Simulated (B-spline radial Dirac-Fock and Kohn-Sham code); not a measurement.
Scattering functions of Hs⁹⁵⁺

System: the Hs⁹⁵⁺ ion, [Ne] 3s2 3p1 (predicted ground configuration).

Input of the calculation (task.json; shells as n, l, electrons):

```json
{"items": [{
  "Z": 108,
  "q": 95,
  "cfg": [[1, 0, 2], [2, 0, 2], [2, 1, 6], [3, 0, 2], [3, 1, 1]],
  "A": 269,
  "rrms": 5.9666,
  "do": ["scatter"],
  "s": [0.0, 0.04, 0.05, 0.06, 0.07, 0.09, 0.11, 0.13, 0.16, 0.19, 0.23, 0.28, 0.35, 0.42, 0.52, 0.63, 0.77, 0.94, 1.14, 1.39, 1.7, 2.07, 2.53],
  "pz": [0, 0.1, 0.2, 0.3, 0.4, 0.5, 0.6, 0.8, 1.0, 1.2, 1.4, 1.6, 1.8, 2.0, 2.5, 3.0, 4.0, 5.0, 7.0, 10.0, 15.0, 20.0, 30.0, 40.0, 60.0, 100.0],
  "hv_scatter": [1000, 5000, 10000, 17479.3, 100000, 200000, 500000, 1000000]
}]}
```

Run with: `python xray_run.py task.json out`

Method: Dirac-Fock orbitals of the configuration average with a finite nucleus. Computed with a radial atomic solver. f₀ is the Fourier transform of the spherical electron density, S the Waller-Hartree incoherent function, and s = sin θ/λ.

| s (Å⁻¹) | f₀ | S |
| --- | --- | --- |
| 0 | 13.000 | 0.000 |
| 0.04 | 12.999 | 0.001 |
| 0.05 | 12.999 | 0.002 |
| 0.06 | 12.998 | 0.002 |
| 0.07 | 12.998 | 0.003 |
| 0.09 | 12.996 | 0.005 |
| 0.11 | 12.995 | 0.008 |
| 0.13 | 12.993 | 0.011 |
| 0.16 | 12.989 | 0.016 |
| 0.19 | 12.984 | 0.023 |
| 0.23 | 12.977 | 0.033 |
| 0.28 | 12.966 | 0.049 |
| 0.35 | 12.947 | 0.077 |
| 0.42 | 12.924 | 0.110 |
| 0.52 | 12.884 | 0.168 |
| 0.63 | 12.830 | 0.244 |
| 0.77 | 12.748 | 0.360 |
| 0.94 | 12.628 | 0.527 |
| 1.14 | 12.460 | 0.755 |
| 1.39 | 12.214 | 1.079 |
| 1.7 | 11.862 | 1.524 |
| 2.07 | 11.387 | 2.087 |
| 2.53 | 10.746 | 2.788 |

f₀ starts at the number of electrons, 13. The sum of ⟨r²⟩ over the electrons is 0.05899 bohr².
